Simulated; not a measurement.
All-electron atom: N+ in [He] 2s2 2p2.

Calculated with a radial shooting solver on a logarithmic mesh with Libxc functionals: non-relativistic Kohn-Sham, BLYP, spin-polarised, spherical densities, point nucleus; open shells are filled with parallel spins first.

Energy parts (eV):
part                     energy
total                 -1470.821
kinetic                1467.507
electron-nucleus      -3374.370
Hartree                 608.272
exchange-correlation   -172.231

Orbitals (lengths in bohr, moments of r in powers of bohr; r(max) is where P^2 peaks):
| orbital | occ. | eigenvalue (eV) | r(max) | <1/r> | <r^2> |
|---|---|---|---|---|---|
| 1s up | 1 | -402.0472 | 0.1484 | 6.628 | 0.07169 |
| 1s down | 1 | -400.8457 | 0.1483 | 6.641 | 0.07124 |
| 2s up | 1 | -33.5600 | 0.9804 | 1.178 | 1.819 |
| 2s down | 1 | -30.0546 | 0.9956 | 1.142 | 1.947 |
| 2p up | 2 | -21.9199 | 0.9001 | 1.063 | 1.973 |
| 2p down | 0 | -18.5158 | 0.9273 | 1.017 | 2.257 |

The highest occupied level is 2p up at -21.920 eV. Virial ratio -V/T = 2.00226.

The calculation behind this took 0.1 s (wall time) on one thread of Arm Neoverse N1. The host was shared with other jobs, which can slow a run.
